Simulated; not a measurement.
Values are calculated unless marked as measured or tabulated.
The americium ion Am52+, 43 electrons, occupied as [Kr] 4d7. Code: a radial shooting solver on a logarithmic mesh with Libxc functionals. Model: Dirac Kohn-Sham, relativistic LDA (MacDonald-Vosko exchange, VWN5 correlation), spin-unpolarised, spherical densities, finite nucleus; open shells fill j = l - 1/2 first; Fermi nuclear charge, rms radius 5.9048 fm.

Spin-orbit splittings of the eigenvalues, e(l+1/2) - e(l-1/2), with zeta = 2 splitting/(2l+1) and mean radii in bohr:

shell  occ.  splitting (eV)  zeta (eV)  <r> j=l-1/2  <r> j=l+1/2
2p        6            4422       2948      0.04356      0.05412
3p        6            1051      700.8       0.1308       0.1489
3d       10           211.9      84.78       0.1280       0.1333
4p        6           339.1      226.1       0.2794       0.3073
4d        7           68.11      27.25       0.2944       0.3019

The run behind this took 0.1 s of wall time on one thread (processor not recorded).
